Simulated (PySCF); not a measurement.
Isomers of [C8H16OP]+ (charge +1), mass 159.094 u with the commonest isotopes. Computed with PBE0-D3(BJ)/def2-SVP geometry optimisation, gas phase in PySCF. One conformer each, none proved a minimum here; rigid rotors.

Problem. Order these by radius of gyration √(Σ m r²/M), smallest first.
A. `[CH2:1]=[C:2]([CH3:3])[P+:4]1([CH3:5])[CH2:6][CH2:7][O:8][CH2:9][CH2:10]1` (charge +1) with C1–C2–P4–C5 -153°, C2–P4–C6–C7 97°, P4–C6–C7–O8 -37°, C6–C7–O8–C9 85°, C7–O8–C9–C10 -47°
B. `[CH3:1][CH2:2][P+:3]1([CH3:4])[CH2:5][CH2:6][C:7](=[O:8])[CH2:9][CH2:10]1` (charge +1) with C1–C2–P3–C4 -177°, C2–P3–C5–C6 177°, P3–C5–C6–C7 -40°, C5–C6–C7–O8 157°, C6–C7–C9–C10 68°
C. `[CH3:1][CH2:2][CH2:3][PH+:4]1[CH2:5][CH2:6][C:7](=[O:8])[CH2:9][CH2:10]1` (charge +1) with C1–C2–C3–P4 -178°, C2–C3–P4–C5 -58°, C3–P4–C5–C6 -171°, P4–C5–C6–C7 53°, C5–C6–C7–O8 122°, C6–C7–C9–C10 59°

Solution. A (2.108 Å), B (2.242 Å), C (2.629 Å).

Problem. Order these by dipole moment (about the centre of mass), smallest first.
A. `[CH3:1][CH2:2][CH2:3][PH+:4]1[CH2:5][CH2:6][C:7](=[O:8])[CH2:9][CH2:10]1` (charge +1) with C1–C2–C3–P4 -178°, C2–C3–P4–C5 -58°, C3–P4–C5–C6 -171°, P4–C5–C6–C7 53°, C5–C6–C7–O8 122°, C6–C7–C9–C10 59°
B. `[CH3:1][CH2:2][P+:3]1([CH3:4])[CH2:5][CH2:6][C:7](=[O:8])[CH2:9][CH2:10]1` (charge +1) with C1–C2–P3–C4 -177°, C2–P3–C5–C6 177°, P3–C5–C6–C7 -40°, C5–C6–C7–O8 157°, C6–C7–C9–C10 68°
C. `[CH2:1]=[C:2]([CH3:3])[P+:4]1([CH3:5])[CH2:6][CH2:7][O:8][CH2:9][CH2:10]1` (charge +1) with C1–C2–P4–C5 -153°, C2–P4–C6–C7 97°, P4–C6–C7–O8 -37°, C6–C7–O8–C9 85°, C7–O8–C9–C10 -47°

Solution. C (3.21 D), A (4.90 D), B (5.72 D).

Problem. Order these by rotational constant A, smallest first.
A. `[CH2:1]=[C:2]([CH3:3])[P+:4]1([CH3:5])[CH2:6][CH2:7][O:8][CH2:9][CH2:10]1` (charge +1) with C1–C2–P4–C5 -153°, C2–P4–C6–C7 97°, P4–C6–C7–O8 -37°, C6–C7–O8–C9 85°, C7–O8–C9–C10 -47°
B. `[CH3:1][CH2:2][CH2:3][PH+:4]1[CH2:5][CH2:6][C:7](=[O:8])[CH2:9][CH2:10]1` (charge +1) with C1–C2–C3–P4 -178°, C2–C3–P4–C5 -58°, C3–P4–C5–C6 -171°, P4–C5–C6–C7 53°, C5–C6–C7–O8 122°, C6–C7–C9–C10 59°
C. `[CH3:1][CH2:2][P+:3]1([CH3:4])[CH2:5][CH2:6][C:7](=[O:8])[CH2:9][CH2:10]1` (charge +1) with C1–C2–P3–C4 -177°, C2–P3–C5–C6 177°, P3–C5–C6–C7 -40°, C5–C6–C7–O8 157°, C6–C7–C9–C10 68°

Solution. A (1605 MHz), C (1935 MHz), B (2868 MHz).

```
              SMILES  point group  Ia (u·Å²)  Ib (u·Å²)  Ic (u·Å²)      κ  μa (D)  μb (D)  μc (D)
 CCC[PH+]1CCC(=O)CC1           C1     176.24     962.97    1060.69  -0.96    4.29    1.34    1.94
CC[P+]1(C)CCC(=O)CC1           C1     261.15     652.25     686.36  -0.94    5.68    0.55    0.41
C=C(C)[P+]1(C)CCOCC1           C1     314.92     510.93     587.47  -0.65    1.51    2.82    0.23
```

Run times: 3 timed runs behind this (PBE0-D3(BJ)/def2-SVP geometry optimisation; inputs of 26 atoms) took 4.7 to 8.3 min of wall time each, on one thread of Arm Neoverse V1 or Arm Neoverse V2. The hosts were shared with other jobs, which can slow a run.
